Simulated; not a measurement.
Reaction (cleavage of the B–Al bond): `[BH2][AlH][CH2][SiH3]` + `N=C(O)[SiH3]` → `B/N=C(/O)[SiH3]` + `[AlH2][CH2][SiH3]`

Isolated molecules relaxed with PBE0-D4/def2-TZVP; ΔE leaves out vibrations. CCSD(T)/CBS adds triple-zeta CCSD(T) − MP2 to the extrapolated MP2 energy (def2 sets, frozen cores). Functionals use def2-TZVPP. Each species was taken in one conformer, which may not be the lowest.

```json
{"level": "PBE-D4", "ΔE (kcal/mol)": "-35.7", "difference from CCSD(T)/CBS": "-2.8"}
{"level": "BLYP-D4", "ΔE (kcal/mol)": "-37.6", "difference from CCSD(T)/CBS": "-4.7"}
{"level": "r2SCAN-D4", "ΔE (kcal/mol)": "-35.9", "difference from CCSD(T)/CBS": "-3.0"}
{"level": "r2SCANh-D4", "ΔE (kcal/mol)": "-35.6", "difference from CCSD(T)/CBS": "-2.7"}
{"level": "r2SCAN0-D4", "ΔE (kcal/mol)": "-35.1", "difference from CCSD(T)/CBS": "-2.2"}
{"level": "BHLYP-D4", "ΔE (kcal/mol)": "-35.2", "difference from CCSD(T)/CBS": "-2.3"}
{"level": "CAM-B3LYP-D4", "ΔE (kcal/mol)": "-36.6", "difference from CCSD(T)/CBS": "-3.7"}
{"level": "r2SCANh", "ΔE (kcal/mol)": "-35.5", "difference from CCSD(T)/CBS": "-2.6"}
{"level": "LC-ωPBE", "ΔE (kcal/mol)": "-33.5", "difference from CCSD(T)/CBS": "-0.6"}
{"level": "HF/def2-SVP", "ΔE (kcal/mol)": "-35.0", "difference from CCSD(T)/CBS": "-2.1"}
{"level": "CCSD/def2-SVP", "ΔE (kcal/mol)": "-36.6", "difference from CCSD(T)/CBS": "-3.7"}
{"level": "CCSD(T)/def2-SVP", "ΔE (kcal/mol)": "-37.4", "difference from CCSD(T)/CBS": "-4.5"}
{"level": "MP2/def2-TZVPP", "ΔE (kcal/mol)": "-35.4", "difference from CCSD(T)/CBS": "-2.5"}
{"level": "CCSD/def2-TZVPP", "ΔE (kcal/mol)": "-32.3", "difference from CCSD(T)/CBS": "0.6"}
{"level": "CCSD(T)/def2-TZVPP", "ΔE (kcal/mol)": "-32.9", "difference from CCSD(T)/CBS": "0.0"}
{"level": "HF/def2-QZVPP", "ΔE (kcal/mol)": "-31.7", "difference from CCSD(T)/CBS": "1.2"}
{"level": "CCSD(T)/CBS", "ΔE (kcal/mol)": "-32.9", "difference from CCSD(T)/CBS": "0"}
```

**Question.** What do rigid-rotor, harmonic-oscillator terms from PBE0-D4/def2-TZVP frequencies (298.15 K, 1 bar) make of the CCSD(T)/CBS value? (Estimate.)

**Answer.** Computed: ΔZPE = -1.3 kcal/mol, ΔH = -34.3 kcal/mol, ΔS = -8 J/(mol·K), ΔG = -33.7 kcal/mol. Modes under 50 cm⁻¹ make the entropy rough.

Largest T1 diagnostic among the species: 0.015.

From r2SCAN to r2SCAN0 (25 % exact exchange), in def2-TZVPP and without D4, ΔE moves by +0.8 kcal/mol. At CCSD(T), def2-SVP lies −4.5 kcal/mol from the extrapolated value and def2-TZVPP −0.0 kcal/mol.

CCSD(T)/CBS has its own doubt, a few kJ/mol and more with outer-core shells, so smaller differences from it don't rank the levels.

Wall times of runs on species here (9 to 12 atoms): BLYP-D4/def2-TZVPP single point (4 runs), 1.2 to 3.4 s each; PBE0-D4/def2-TZVPP single point (4 runs), 1.7 to 4.3 s each; BHLYP-D4/def2-TZVPP single point (4 runs), 1.7 to 4.5 s each; r2SCAN-D4/def2-TZVPP single point (4 runs), 2.5 to 7.5 s each; MP2/def2-QZVPP single point (4 runs), 12 to 33 s each; PBE0-D4/def2-TZVP vibrational analysis (4 runs), 61 s to 3.5 min each. They ran on 2 to 4 threads of Arm Neoverse V2 or Intel Xeon 6975P-C. The hosts were shared, and the program was a development build.
